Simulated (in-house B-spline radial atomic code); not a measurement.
Results of a calculation; reference values are marked as such.
**Extrapolating the RPA correlation energy in partial waves: Ts VII (Ts6+)**

All-electron RPA on PBE0 orbitals from an all-electron radial atomic-structure program (B-spline basis), scalar-relativistic (spin-free one-electron X2C), finite nucleus, configuration [Rn] 5f14 6d10 7s1, highest spin. The configuration is carried over from the isoelectronic series. Without the two-electron picture change, the correlation of inner shells comes somewhat too large for so heavy an element. With empty states up to angular momentum L the sums are:

```
L  E_c(L) (hartree)
5         -9.138567
6         -9.883058
7        -10.292491
8        -10.530654
9        -10.672858
```

For large l each further wave adds A/(l + 1/2)⁴, because the basis must build the cusp where two electrons meet.

Task: Estimate the limit from L = 8 and L = 9.

Result: Wave 9 adds -0.142204, against a sum of (l + 1/2)⁻⁴ of 1.22774e-04, so A = -1158.3. The sum over l > 9 is ζ(4, 10.5) = 3.3168e-04, close to 1/(3 × 10³) = 3.3333e-04. The tail is -0.384173 and the limit -11.05703 hartree.

Task: How good is the estimate?

Result: A run to L = 11 sums to -10.81786 and extrapolates to -11.00796 hartree, 21.53 millihartree from the run before, so it has not settled and is itself too deep. The estimate differs from that by -49.07 millihartree, while the bare sum at L = 9 misses 335.1 millihartree (3.0 %).

Run times: 7 timed runs behind this took 14 to 29 s of wall time each (median 20 s), on one thread of Arm Neoverse N1. The hosts were shared with other jobs.
